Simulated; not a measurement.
Results of a calculation; reference values are marked as such.
Species: Be2+. Configuration: 1s1 6p1 (not the ground configuration).

Code: a radial shooting solver on a logarithmic mesh with Libxc functionals. Model: scalar-relativistic Kohn-Sham, SCAN, spin-polarised, spherical densities, finite nucleus; open shells are filled with parallel spins first; meta-GGA in the generalised Kohn-Sham scheme; Fermi nuclear charge, rms radius 2.519 fm.

Energy parts (eV):
part                    energy
total                 -221.310
kinetic                221.353
electron-nucleus      -444.839
Hartree                 37.013
exchange-correlation   -34.837

Orbitals (lengths in bohr, moments of r in powers of bohr; <r^-3> diverges for s and p1/2; r(max) is where P^2 peaks):
orbital  occ.  eigenvalue (eV)   <r^-3>    <r^4>    <1/r>  r(max)
1s up       1        -192.9891        -  0.09052    3.999  0.2492
6p up       1          -3.1142  0.06506   141100  0.08745   19.06

The highest occupied level is 6p up at -3.114 eV. The density falls to 0.001 e/bohr^3 at r = 1.28 bohr. Spin moment in Bohr magnetons: 2. The electron density at the nucleus is 20.62 e/bohr^3 (large components only).

Time and hardware: the run behind this took 0.19 s (wall time) on one thread (processor not recorded).
